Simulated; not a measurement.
Tc(SMe)(CO)5 (C6H3O5STc). Total charge 0; triplet. Geometry r2SCAN-D4/def2-SVP; atoms count from 1.

```xyz
16

Tc    0.5746   -0.7240   -0.0454
S    -0.7097    1.2226    1.6009
C    -1.6923    2.1978    0.4586
H    -1.0229    2.6517   -0.2926
H    -2.2594    2.9805    0.9809
H    -2.3794    1.5297   -0.0887
C     1.4417   -2.0346   -1.1190
O     1.9633   -2.8249   -1.7766
C     0.1495   -2.0158    1.4143
O    -0.0646   -2.8091    2.2228
C     0.8774    0.7449   -1.3498
O     1.0719    1.5641   -2.1411
C     2.2464   -0.2215    0.9198
O     3.2424    0.0269    1.4441
C    -1.2115   -1.0389   -0.8604
O    -2.2276   -1.2494   -1.3679
```

In the def2 sets Tc takes a core potential; there is no spin–orbit coupling. At PBE0-D4/def2-TZVP a singlet of charge 0 lies 2.30 eV below the triplet, each at its own geometry.

(1) Estimate the Mulliken populations from the PBE0/def2-TZVP orbitals of the program.

(2) Where does the spin sit?

(3) And the Mayer bond orders between heavy atoms (over 0.3)?

## Answers

(1) 
```csv
atom,charge (e),spin (α − β),d electrons
Tc1,0.19,0.33,5.71
S2,0.09,1.06,–
C3,-0.39,-0.03,–
H4,0.18,0.03,–
H5,0.17,0.00,–
H6,0.17,0.03,–
C7,0.09,-0.04,–
O8,-0.11,0.00,–
C9,0.02,0.10,–
O10,-0.10,0.05,–
C11,-0.01,0.11,–
O12,-0.11,0.06,–
C13,0.02,0.10,–
O14,-0.10,0.05,–
C15,-0.01,0.10,–
O16,-0.11,0.05,–
```
Mulliken values depend strongly on the basis.

(2) Summed by element: Tc 0.33, S 1.06, C 0.34, H 0.06, O 0.21, of 2 unpaired in all. Largest on single atoms: S2 1.06, Tc1 0.33, C11 0.11.

(3) Tc1–S2 0.44 (2.85 Å); Tc1–C7 1.19 (1.90 Å); Tc1–C9 1.00 (2.00 Å); Tc1–C11 1.02 (1.99 Å); Tc1–C13 1.00 (1.99 Å); Tc1–C15 1.02 (1.99 Å); S2–C3 1.05 (1.79 Å); C7–O8 2.25 (1.15 Å); C9–O10 2.25 (1.15 Å); C11–O12 2.23 (1.16 Å); C13–O14 2.25 (1.15 Å); C15–O16 2.23 (1.16 Å).
